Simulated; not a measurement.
Total energies of trans-Fe(MeOH)2(hfac)2 (C₁₂H₁₀F₁₂FeO₆) from the program at PBE0-D4/def2-SVP, gas phase (1 Eh = 27.2114 eV = 2625.5 kJ/mol). The reference geometry is relaxed at PBE-D4/def2-SVP.

```csv
state,geometry,energy (Eh)
charge 0 quintet,reference,-3372.56631
charge 1 sextet,reference,-3372.28415
charge 0 triplet,relaxed at PBE-D4/def2-SVP,-3372.53276
free Fe atom (quintet),–,-1263.25927
free O atom (triplet),–,-74.92490
free C atom (triplet),–,-37.76066
free H atom (doublet),–,-0.50029
free F atom (doublet),–,-99.54906
```

Single mean-field runs in def2-SVP are fitted with def2-universal-jkfit.

Q: Work out the vertical ionisation energy to the sextet.

A: E(charge 1 sextet) − E(charge 0 quintet) = -3372.28415 − (-3372.56631) = 0.28216 Eh = 7.68 eV. For comparison, −ε of the highest occupied level of the spin that leaves is 6.09 eV at this level, 1.59 eV less.

Q: Which of the charge 0 states is lowest, and how far above it are the others?

A: The quintet. triplet: -3372.53276 − (-3372.56631) = 0.03355 Eh = 88.1 kJ/mol.

Q: What is the binding energy per atom against free atoms?

A: Atoms: 1 × (-1263.25927) + 6 × (-74.92490) + 12 × (-37.76066) + 10 × (-0.50029) + 12 × (-99.54906) = -3365.52821 Eh. Binding: -3365.52821 − (-3372.56631) = 7.03810 Eh = 191.52 eV, or 4.67 eV for each of 41 atoms (no zero-point energy, no counterpoise term).

 The singlet lies 1.18 eV above the quintet at this level but is left out (at the level of its geometry, restricted singlet, unstable towards broken spin symmetry).

Timing: 3 timed runs behind this (PBE0-D4/def2-SVP single point; inputs of 41 atoms) needed 13 to 26 s of wall time each, on one NVIDIA H100 GPU, with 2 threads of AMD EPYC 7R13. Launch command: `dft run in.yaml --threads 2 --pin off --events-out ev --progress --plain --max-ram 32768MiB --backend cuda --devices 0, --max-vram 18GiB`. The hosts and some GPUs were shared, so the times are rough. The program was a development build.
